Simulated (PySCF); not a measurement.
# Electronic structure of Ra⁺ (radium, charge +1) at the UHF level

Configuration: [Rn] 6d1, 2D determinant (an excited configuration). Calculation: PySCF 2.14, in ANO-RCC-VTZP; scalar relativity by spin-free X2C-1e.

```json
{
 "Total energy": "-24973.295672 hartree",
 "One-electron energy": "-33971.9641 hartree",
 "Hartree (Coulomb) energy": "9439.8470 hartree",
 "Exchange energy": "-441.1785 hartree",
 "⟨S²⟩": "0.7532",
 "⟨L²⟩": "6.028",
 "Sum of ⟨r⟩": "51.89 bohr",
 "Sum of ⟨r²⟩": "80.07 bohr²",
 "Traceless quadrupole moment −½Σ⟨3z² − r²⟩ along its main axis": "5.92 e·bohr²",
 "Langevin diamagnetic susceptibility": "-63.4 ×10⁻⁶ cm³/mol"
}
```

```
shell  electrons  mean orbital energy (hartree)  spread (hartree)  rms radius, mean of both spins (bohr)
 1s β          1                    -3840.75411                 0                                 0.0163
 1s α          1                    -3840.75385                 0                                 0.0163
 2s α          1                     -712.22137                 0                                 0.0661
 2s β          1                     -712.22102                 0                                 0.0661
 2p α          3                     -604.34306           0.00003                                 0.0617
 2p β          3                     -604.34271           0.00050                                 0.0617
 3s β          1                     -179.77744                 0                                  0.168
 3s α          1                     -179.77741                 0                                  0.168
 3p α          3                     -148.90904           0.00083                                  0.173
 3p β          3                     -148.90904           0.00099                                  0.173
 3d α          5                     -118.29938           0.00135                                  0.158
 3d β          5                     -118.29898           0.00111                                  0.158
 4s α          1                      -45.85180                 0                                  0.365
 4s β          1                      -45.85166                 0                                  0.365
 4p α          3                      -35.53890           0.00158                                  0.390
 4p β          3                      -35.53872           0.00206                                  0.390
 4d α          5                      -23.85718           0.00208                                  0.411
 4d β          5                      -23.85653           0.00243                                  0.411
 4f α          7                      -11.38267           0.00156                                  0.420
 4f β          7                      -11.38230           0.00224                                  0.420
 5s α          1                      -10.18042                 0                                  0.780
 5s β          1                      -10.17915                 0                                  0.780
 5p α          3                       -6.98391           0.00172                                  0.874
 5p β          3                       -6.98229           0.00429                                  0.874
 5d α          5                       -3.17247           0.00694                                   1.06
 5d β          5                       -3.17069           0.00680                                   1.06
 6s α          1                       -1.79545                 0                                   1.81
 6s β          1                       -1.79069                 0                                   1.81
 6p α          3                       -0.99353           0.00707                                   2.21
 6p β          3                       -0.97649           0.01799                                   2.21
 6d α          1                       -0.28896                 0                                   4.60
```

Spin-orbit coupling, absent here, splits the open shell strongly.

Densities and radii are taken from the X2C orbitals without a picture-change correction, which distorts them close to the nucleus.

Spin-orbit constants ζ (cm⁻¹) from the X2C one-electron operator on these orbitals: bare nucleus, nucleus screened by l(l+1)(2l+1)/3 electrons, and screened by the Breit-Pauli mean field of the electrons.

```json
{"shell": "2p", "bare": "14960000", "screened nucleus": "14620000", "mean field": "n/a"}
{"shell": "3p", "bare": "3446000", "screened nucleus": "3367000", "mean field": "n/a"}
{"shell": "3d", "bare": "520400", "screened nucleus": "461300", "mean field": "n/a"}
{"shell": "4p", "bare": "875000", "screened nucleus": "855100", "mean field": "n/a"}
{"shell": "4d", "bare": "120300", "screened nucleus": "106700", "mean field": "n/a"}
{"shell": "4f", "bare": "27300", "screened nucleus": "18610", "mean field": "n/a"}
{"shell": "5p", "bare": "183100", "screened nucleus": "178900", "mean field": "n/a"}
{"shell": "5d", "bare": "19570", "screened nucleus": "17340", "mean field": "n/a"}
{"shell": "6p", "bare": "25190", "screened nucleus": "24620", "mean field": "n/a"}
{"shell": "6d", "bare": "875.9", "screened nucleus": "776.3", "mean field": "n/a"}
```

To first order the Landé constant is A = 776.3 cm⁻¹, so the lowest level has J = 3/2 and lies 0.144 eV below the centre of the term. First order in ζ underestimates the shift of the j = l − 1/2 level at high Z.
